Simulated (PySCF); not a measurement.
C3H3O3, doublet, geometry from GFN2-xTB.

PySCF was given this input:
```python
from pyscf import gto, scf, cc

mol = gto.M(
    atom='''
O     1.95344729   -0.29314803    0.27289880
C     0.79299824   -0.11292920    0.10766848
O     0.23825356    1.07942746   -0.22676979
C    -1.10088334    0.92262526   -0.37404626
C    -1.43919525   -0.48488250   -0.03500315
O    -0.16688872   -1.05061609    0.22414532
H    -1.72009414    1.79256801   -0.35188862
H    -2.07892253   -0.59034314    0.85655697
H    -1.91699830   -1.03641298   -0.85857754
''',
    basis='sto-3g',
    spin=1,
    verbose=5,
)

mf = scf.UHF(mol)
mf.kernel()

mycc = cc.CCSD(mf)
mycc.diis_space = 10
mycc.kernel()
print('E(CCSD) = %.10f' % mycc.e_tot)
mf.analyze()
```

Problem. What does this run give for the number of basis functions, MP2 correlation energy, SCF-reference dipole moment, coupled-cluster correlation energy (without the perturbative part)?

Solution. 
```json
{
  "number_of_basis_functions": "33",
  "MP2 correlation energy": "-0.2715 Eh",
  "SCF-reference dipole moment": "3.57 D",
  "coupled-cluster correlation energy (without the perturbative part)": "-0.3243 Eh"
}
```

These values belong to the state on which the SCF converged, which isn't shown to be the lowest.
